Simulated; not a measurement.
Sm2+, 60 electrons, occupied as [Kr] 4d10 4f6 5s1.5 5p6 5f0.5 (fractional occupations, a model configuration).

All-electron calculation, scalar-relativistic Kohn-Sham, r2SCAN, spin-polarised, spherical densities, finite nucleus; open shells are filled with parallel spins first (spin-orbit coupling, left out, can overturn this in heavy ions); meta-GGA in the generalised Kohn-Sham scheme; Fermi nuclear charge, rms radius 5.0819 fm. Program: a radial shooting solver on a logarithmic mesh with Libxc functionals.

Energy parts (eV):
part                      energy
total                 -283715.53
kinetic                303253.93
electron-nucleus      -689625.35
Hartree                109067.50
exchange-correlation    -6411.61

Orbitals (lengths in bohr, moments of r in powers of bohr; r(90%) holds 90 % of the orbital's charge):
orbital  occ.  eigenvalue (eV)      <r>  r(90%)
1s up       1        -46762.74  0.02275  0.0411
1s down     1        -46762.68  0.02275  0.0411
2s up       1        -7676.591  0.09698   0.150
2s down     1        -7676.594  0.09698   0.150
2p up       3        -6846.429  0.08548   0.139
2p down     3        -6846.408  0.08548   0.139
3s up       1        -1703.836   0.2546   0.373
3s down     1        -1701.412   0.2544   0.373
3p up       3        -1442.902   0.2531   0.379
3p down     3        -1440.468   0.2528   0.378
3d up       5        -1089.494   0.2311   0.360
3d down     5        -1087.583   0.2308   0.360
4s up       1        -358.5876   0.5799   0.832
4s down     1        -352.3047   0.5796   0.832
4p up       3        -272.4848   0.6139   0.892
4p down     3        -266.1213   0.6135   0.891
4d up       5        -151.2372   0.6718    1.01
4d down     5        -144.7184   0.6717    1.01
4f up       6         -21.9274   0.9459    1.63
4f down     0         -15.9189    1.011    1.80
5s up       1         -63.7348    1.390    2.00
5s down   0.5         -59.5984    1.430    2.06
5p up       3         -42.4162    1.601    2.33
5p down     3         -39.3825    1.654    2.41
5f up     0.5          -5.4107    6.560    9.49

The highest occupied level is 5f up at -5.411 eV. The configuration is held as typed, so some empty levels lie below it. The electron density at the nucleus is 5.564e+05 e/bohr^3 (large components only). The spin density at the nucleus is 124.0 e/bohr^3 (1s 0.7, 2s 0.1, 3s -13.0, 4s 0.6, 5s 135.7). The density falls to 0.001 e/bohr^3 at r = 3.51 bohr. Spin moment in Bohr magnetons: 7. Summed over all electrons, <r^2> = 62.15 bohr^2, which gives a Langevin (diamagnetic) susceptibility term of -49.2 x 10^-6 cm^3/mol.

Run time: the calculation behind this took 0.22 s of wall time on one thread (processor not recorded).
